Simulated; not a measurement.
Reactions of AlH₅O₂Si (`O[SiH2][O][AlH2]`).

Computed with an electronic-structure code on PBE0-D4/def2-TZVP structures; ΔE is electronic, products minus reactants. CCSD(T)/CBS adds triple-zeta CCSD(T) − MP2 to the extrapolated MP2 energy (def2 sets, frozen cores). This one scheme is used for every species. For Ge outer-core shells are correlated without core-valence functions, which leaves a few kJ/mol of doubt a bond. Scalar relativity is left out up to krypton. Each species was taken in one conformer, which may not be the lowest.

Q: Order these by ΔE at CCSD(T)/CBS, lowest first. (Best estimate.)
A. `O[SiH2][O][AlH2]` + `[OH][GeH2][OH]` → `O[SiH2][O][GeH2][OH]` + `[OH][AlH2]`
B. `O[SiH2][O][AlH2]` + `OC=S` → `O[SiH2]OC=S` + `[OH][AlH2]`
C. `O[SiH2][O][AlH2]` + `NB(O)F` → `OB(F)[NH][AlH2]` + `O[SiH2]O`
D. `O[SiH2][O][AlH2]` + `FC1N[SiH2]1` → `F[C@H]1N[Si@@H]1[AlH2]` + `O[SiH2]O`
E. `O[SiH2][O][AlH2]` + `[NH2][AlH][AlH2]` → `[NH2][AlH][SiH2]O` + `[AlH2][O][AlH2]`
F. `O[SiH2][O][AlH2]` + `N=C[SiH3]` → `[AlH2]/[N]=C\[SiH3]` + `O[SiH2]O`
G. `O[SiH2][O][AlH2]` + `C=C=C=N` → `C=C=C=[N][AlH2]` + `O[SiH2]O`

A: E (-4.2 kcal/mol), A (+0.7 kcal/mol), B (+7.1 kcal/mol), G (+11.5 kcal/mol), C (+14.0 kcal/mol), F (+19.4 kcal/mol), D (+36.5 kcal/mol).

Largest T1 diagnostic: 0.018, for `OC=S`.

Wall times of runs on species here: PBE0-D4/def2-TZVP vibrational analysis (17 runs), 22 s to 2.8 min each. They ran on 2 to 4 threads of various Arm Neoverse and Intel Xeon processors (where recorded). Some shared hosts; development build.
